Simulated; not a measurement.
All-electron atom: neutral roentgenium in [Rn] 5f14 6d9.75 7s1.25 (fractional occupations, a model configuration). Calculated with a radial shooting solver on a logarithmic mesh with Libxc functionals: Dirac Kohn-Sham, SOGGA, spin-unpolarised, spherical densities, finite nucleus; open shells are shared between the two j in proportion to 2j + 1; Fermi nuclear charge, rms radius 6.05 fm (estimated from 0.836 A^(1/3) + 0.57 fm).

Normalised radial functions P(r) = r R(r) (large component), r in bohr:

r            5f5/2    5f7/2    6d3/2
0.0005249   0.0000   0.0000   0.0000
0.0007172   0.0000   0.0000   0.0000
0.0009797   0.0000   0.0000   0.0001
0.001338    0.0000   0.0000   0.0002
0.001829    0.0000   0.0000   0.0003
0.002498    0.0000   0.0000   0.0006
0.003413    0.0000   0.0000   0.0011
0.004662    0.0001   0.0000   0.0022
0.00637     0.0001   0.0001   0.0044
0.008702    0.0004   0.0003   0.0087
0.01189     0.0012   0.0009   0.0172
0.01624     0.0034   0.0026   0.0332
0.02219     0.0095   0.0076   0.0610
0.03031     0.0251   0.0212   0.1046
0.04141     0.0626   0.0548   0.1604
0.05657     0.1435   0.1294   0.2059
0.07729     0.2931   0.2712   0.1916
0.1056      0.5110   0.4839   0.0642
0.1442      0.7133   0.6919  -0.1528
0.1971      0.7006   0.7021  -0.2846
0.2692      0.2725   0.3076  -0.1212
0.3678     -0.4998  -0.4443   0.2581
0.5025     -1.1655  -1.1232   0.4103
0.6865     -1.2829  -1.2774   0.0511
0.9378     -0.9111  -0.9339  -0.5238
1.281      -0.4441  -0.4706  -0.8400
1.75       -0.1479  -0.1637  -0.7703
2.391      -0.0322  -0.0378  -0.5064
3.267      -0.0041  -0.0053  -0.2519
4.463      -0.0003  -0.0004  -0.0934
6.097      0.0000  0.0000  -0.0244
8.329      0.0000  0.0000  -0.0039

5f5/2: eigenvalue -65.772 eV, 1 radial node at r = 0.303 bohr, <r> = 0.723 bohr, 90 % of the charge inside 1.09 bohr. 5f7/2: eigenvalue -59.946 eV, 1 radial node at r = 0.309 bohr, <r> = 0.741 bohr, 90 % of the charge inside 1.12 bohr. 6d3/2: eigenvalue -8.361 eV, 3 radial nodes at r = 0.117, 0.299, 0.706 bohr, <r> = 1.75 bohr, 90 % of the charge inside 2.68 bohr.

Time and hardware: the run behind this took 0.23 s of wall time on one thread (processor not recorded).
